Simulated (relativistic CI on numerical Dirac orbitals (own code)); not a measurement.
Radial Dirac CI calculation of Rf VI: levels, rates and radial parameters.

Command:

```sh
python run_levels.py task.json out
```

Input:

```
atom Rf  Z=104  charge=5  electrons=99
nucleus A=267  rms_radius_fm=5.9532
hamiltonian dirac-coulomb  breit=on  qed=on  c_scale=1
orbitals kli  potential=per-configuration
slater_scale 0.85
correlation p86
mixing on
configurations
  [Rn] 5f13
  [Xe] 4f14 5d10 5f14 6s2 6p5
  [Xe] 4f14 5d10 5f13 6s2 6p5 6d
  [Rn] 5f11 6d2
  [Rn] 5f12 6d
  [Rn] 5f12 7s
  [Rn] 5f12 5g
  [Xe] 4f14 5d10 5f13 6s2 6p4 6d2
  [Xe] 4f14 5d10 5f13 6s2 6p5 6f
  [Rn] 5f12 7p
  [Xe] 4f14 5d10 5f14 6s2 6p4 6d
  [Xe] 4f14 5d10 5f13 6s2 6p5 7s
  [Rn] 5f11 6f2
  [Xe] 4f14 5d10 5f12 6s2 6p5 6d2
  [Rn] 5f12 7d
  [Rn] 5f12 8s
  [Rn] 5f12 6f
  [Xe] 4f14 5d10 5f13 6s 6p6 6d
  [Xe] 4f14 5d10 5f13 6s2 6p5 7p
  [Rn] 5f12 8p
end
```

Hardware: one thread of Intel Xeon Platinum 8375C, on a shared host. Rates were computed among at most 60 levels.

**Question.** How large is the problem, and how long does it take?

**Answer.** 9452 determinants at the lowest M give 9452 levels; 197 SCF iterations in all; about 22 s of CPU and 0.63 GiB at the peak.
